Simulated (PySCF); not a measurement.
Molecule: `InChI=1S/C4H9BrF2Si/c1-8(2,3)4(5,6)7/h1-3H3`.

Structure with atom numbers: `[CH3:1][Si:2]([CH3:3])([CH3:4])[C:5]([F:6])([F:7])[Br:8]` (H(Xn): hydrogen on atom n).

Geometry PBE0-D3(BJ)/def2-SVP throughout; GIAO in PySCF 2.14.0 with density-fitted response routines, gas phase, one conformer, non-relativistic; equivalent atoms averaged; basis pcSseg-1.

Q: How do the absolute shieldings σ depend on the functional? (ppm; last column core-seconds on 1 thread of an x86-64 server CPU, shared host)

A: 
```
functional                    kind    C5  C1/C3/C4    Si2  F6/F7     Br8  H(C1)/H(C3)/H(C4)  core-s
       LDA                     LDA  17.7     185.3  307.3  211.0  1708.5              30.57      28
      BP86                     GGA  22.7     183.7  324.3  216.1  1750.1              31.00      36
       KT2                     GGA  32.7     187.0  352.2  212.5  1816.3              30.91      36
       KT3                     GGA  35.1     185.9  358.3  221.8  1816.6              31.05      59
      PBE0           global hybrid  34.9     188.6  341.2  242.7  1856.3              30.99      50
  mPW1PW91           global hybrid  33.9     187.7  339.9  243.3  1846.3              31.04      29
     B97-2           global hybrid  35.7     187.7  347.0  243.9  1840.2              31.10      28
 BHandHLYP           global hybrid  39.3     188.4  346.8  265.6  1904.4              31.17      28
 CAM-B3LYP  range-separated hybrid  31.0     187.0  331.8  249.9  1808.2              31.07      80
```

Q: Which nucleus moves most, in ppm?

A: Br8 (bromine bonded to C): from 1708.5 ppm with LDA to 1904.4 ppm with BHandHLYP. The smallest spread is 0.59 ppm, at H(C1)/H(C3)/H(C4). Proton shifts span only some 12 ppm, so a few tenths of a ppm matter as much there as several ppm in carbon.

Relativistic effects, spin–orbit coupling among them, are left out; they matter for Br and for the light atoms bonded to it.
